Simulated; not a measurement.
The francium ion Fr2+, configuration [Hg] 6p4.5 6d0.5 (fractional occupations, a model configuration). Method: scalar-relativistic Kohn-Sham, exchange-only PBE, spin-polarised, spherical densities, finite nucleus; open shells are filled with parallel spins first (spin-orbit coupling, left out, can overturn this in heavy ions); Fermi nuclear charge, rms radius 5.6951 fm; computed with a radial shooting solver on a logarithmic mesh with Libxc functionals.

Normalised radial functions P(r) = r R(r), r in bohr:

r	5d down	6s up	6d up
0.0006768	0.0000	0.0383	0.0000
0.001076	0.0000	0.0527	0.0000
0.001726	0.0001	0.0707	0.0000
0.002767	0.0003	0.0906	0.0001
0.004436	0.0009	0.1067	0.0003
0.007111	0.0032	0.1069	0.0009
0.01131	0.0105	0.0721	0.0029
0.01813	0.0332	-0.0154	0.0092
0.02907	0.0947	-0.1305	0.0263
0.0466	0.2256	-0.1533	0.0627
0.07471	0.3920	0.0469	0.1087
0.1198	0.3471	0.2354	0.0953
0.1905	-0.1749	-0.0757	-0.0507
0.3054	-0.6082	-0.3001	-0.1656
0.4896	0.1007	0.3388	0.0452
0.785	1.0705	0.2402	0.2745
1.258	0.8675	-0.7534	0.0067
2.002	0.2497	-0.7620	-0.4715
3.209	0.0215	-0.2012	-0.5904
5.144	0.0003	-0.0121	-0.3006
8.248	0.0000	-0.0001	-0.0481

5d down: eigenvalue -73.685 eV, 2 radial nodes at r = 0.169, 0.470 bohr, <r> = 1.03 bohr, 90 % of the charge inside 1.51 bohr. 6s up: eigenvalue -44.422 eV, 5 radial nodes at r = 0.0170, 0.0690, 0.177, 0.394, 0.880 bohr, <r> = 1.74 bohr, 90 % of the charge inside 2.47 bohr. 6d up: eigenvalue -11.706 eV, 3 radial nodes at r = 0.168, 0.459, 1.27 bohr, <r> = 3.34 bohr, 90 % of the charge inside 4.97 bohr.

The run behind this took 0.31 s on one thread (processor not recorded).
